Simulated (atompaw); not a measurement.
# Pseudopotential generation for iodine (I): PAW (atompaw), PBEsol, scalar-relativistic.

```
Element                 : iodine
Generator               : atompaw 4.2.0.5
Type                    : PAW
Functional              : PBEsol
Relativity              : scalar-relativistic
Frozen core             : [Kr]
Valence charge          : 17
Reference configuration : 4d10 5s2 5p3 (charge +2)
Partial waves           : 5s (bound): rc 2.10 bohr; 5s channel at -2.15 Ry: rc 1.45 bohr; 5p (bound): rc 2.10 bohr; 5p channel at 3.55 Ry: rc 2.10 bohr; 4d (bound): rc 1.05 bohr; 4d channel at -0.1 Ry: rc 2.10 bohr
Local potential         : troulliermartins scheme with l = 3 at 1 Ry, radius 1.90 bohr
Core correction         : smooth core density matched at 1.10 bohr
Augmentation charge     : sinc compensation charge, radius 1.90 bohr; PAW radius 2.10 bohr; waves and projectors: custom polynom2 7 10 vanderbiltortho
```

(1) Does the generator finish with these settings?

Results:

(1) No. atompaw 4.2.0.5 stopped with "atompaw: The overlap operator has at least one negative eigenvalue!": the overlap operator built from these waves and projectors is not positive definite.

Cost: the atompaw run behind this lasted 1.6 s of wall time on one thread (processor not recorded).
